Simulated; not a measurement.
Tc IV, configuration [Kr] 4d4. All-electron calculation, Dirac Kohn-Sham, PBE, spin-unpolarised, spherical densities, finite nucleus; open shells are shared between the two j in proportion to 2j + 1; Fermi nuclear charge, rms radius 4.4112 fm. Program: a radial shooting solver on a logarithmic mesh with Libxc functionals.

Normalised radial functions P(r) = r R(r) (large component), r in bohr:

```
   r/bohr * 4d5/2 (the largest magnitude, 0.869, reaches the edge; | marks zero)
 0.001745                             *
 0.001999                             *
 0.002272                             *
 0.002603                             *
 0.002982                             *
 0.003389                             *
 0.003883                             *
 0.004449                             *
 0.005056                             *
 0.005793                             *
 0.006637                             *
 0.007543                             *
 0.008642                             *
 0.009901                             *
  0.01125                             *
  0.01289                             *
  0.01477                             *
  0.01679                             *
  0.01923                             *
  0.02204                             *
  0.02504                             *
  0.02869                             *
  0.03287                             *
  0.03736                             |*
   0.0428                             |*
  0.04904                             |*
  0.05574                             | *
  0.06386                             | *
  0.07316                             |  *
  0.08315                             |   *
  0.09526                             |    *
   0.1091                             |     *
    0.124                             |      *
   0.1421                             |        *
   0.1628                             |         *
   0.1851                             |          *
    0.212                             |            *
   0.2429                             |            *
   0.2761                             |            *
   0.3163                             |           *
   0.3624                             |         *
   0.4118                             |      *
   0.4718                             | *
   0.5406                          *  |
   0.6144                     *       |
   0.7039               *             |
   0.8064          *                  |
   0.9166      *                      |
     1.05   *                         |
    1.203  *                          |
    1.367  *                          |
    1.567    *                        |
    1.795       *                     |
     2.04           *                 |
    2.337               *             |
    2.677                   *         |
    3.043                      *      |
    3.486                         *   |
    3.994                           * |
     4.54                            *|
    5.201                            *|
```

4d5/2: eigenvalue -35.009 eV, 1 radial node at r = 0.504 bohr, <r> = 1.52 bohr, 90 % of the charge inside 2.36 bohr.

Time and hardware: the run behind this took 0.1 s of wall time on one thread (processor not recorded).
